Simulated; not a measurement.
No IV, configuration [Rn] 5f13. Calculated with a radial shooting solver on a logarithmic mesh with Libxc functionals: Dirac Kohn-Sham, PBEsol, spin-unpolarised, spherical densities, point nucleus; open shells fill j = l - 1/2 first. Some entries of the table are withheld. Estimate them.

orbital  occ.  eigenvalue (hartree)  <r^2> (bohr^2)  <r> (bohr)
1s1/2       2             -5511.813       0.0001917     0.01158
2s1/2       2             -1073.051        0.002775     0.04771
2p1/2       2             -1037.280             (1)     0.03803
2p3/2       4             -798.5392             (2)     0.04975
3s1/2       2             -280.1033         0.01809      0.1251
3p1/2       2             -264.0056         0.01608      0.1168
3p3/2       4             -207.5144         0.02210      0.1378
3d3/2       4             -183.4185         0.01636      0.1180
3d5/2       6             -172.7654         0.01792      0.1240
4s1/2       2             -76.17056         0.08227      0.2696
4p1/2       2             -68.73887         0.08108      0.2665
4p3/2       4             -53.26268          0.1065      0.3061
4d3/2       4             -41.89885          0.1031      0.2992
4d5/2       6             -39.19197          0.1107      0.3104
4f5/2       6             -24.21192         0.09904      0.2921
4f7/2       8             -23.45098          0.1025      0.2974
5s1/2       2             -18.48071          0.3326      0.5452
5p1/2       2             -15.38983          0.3535      0.5607
5p3/2       4             -11.30205          0.4651      0.6435
5d3/2       4              -6.87327          0.5564      0.6998
5d5/2       6              -6.27423          0.6017      0.7277
6s1/2       2              -3.45143           1.592       1.194
6p1/2       2              -2.51480           1.957         (3)
6p3/2       4              -1.86252           2.795         (4)
5f5/2       6              -1.38410           1.195      0.9944
5f7/2       7              -1.29357           1.277       1.026
7s1/2       0              -0.91959           9.016       2.850
6d3/2       0              -0.89276           5.545       2.204
6d5/2       0              -0.84768           6.085       2.311

Answer. 
(1) 2p1/2 <r^2> (bohr^2): 0.001865
(2) 2p3/2 <r^2> (bohr^2): 0.003020
(3) 6p1/2 <r> (bohr): 1.320
(4) 6p3/2 <r> (bohr): 1.578

Cost: the run behind this took 0.26 s (wall time) on one thread (processor not recorded).
